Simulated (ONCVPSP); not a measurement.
## Pseudopotential generation for tellurium: ONCV, PBE, scalar-relativistic.

* Element: Te
* Generator: ONCVPSP 4.0.1
* Type: optimised norm-conserving Vanderbilt (ONCV)
* Functional: PBE
* Relativity: scalar-relativistic
* Frozen core: [Kr]
* Valence charge: 16
* Reference configuration: 4d10 5s2 5p2.5 (charge +1.5)
* Partial waves: 5s: rc 0.85 bohr, ncon 4, nbas 8, qcut 7.9 1/bohr, 2 projectors, debl 3.9 Ha; 5p: rc 2.20 bohr, ncon 5, nbas 9, qcut 3.1 1/bohr, 2 projectors, debl 3.8 Ha; 4d: rc 1.35 bohr, ncon 4, nbas 8, qcut 11.4 1/bohr, 2 projectors, debl 3 Ha; f scattering state at 0.35 Ha: rc 2.25 bohr, ncon 3, nbas 8, qcut 4.5 1/bohr, 2 projectors, debl 3.9 Ha
* Local potential: polynomial inside 0.55 bohr (lpopt 5, dvloc0 3 Ha)
* Core correction: polynomial model core, fcfact 0.15

Task: Is a potential produced?

Result: No. ONCVPSP 4.0.1 stopped with "oncvpsp: lschvkbb ERROR 1 0 100": the bound-state solver with the separable projectors failed. The 5s radius of 0.85 bohr lies inside the outermost node of the all-electron wave at 0.91 bohr.

The ONCVPSP run behind this lasted 4.5 s of wall time on one thread (processor not recorded).
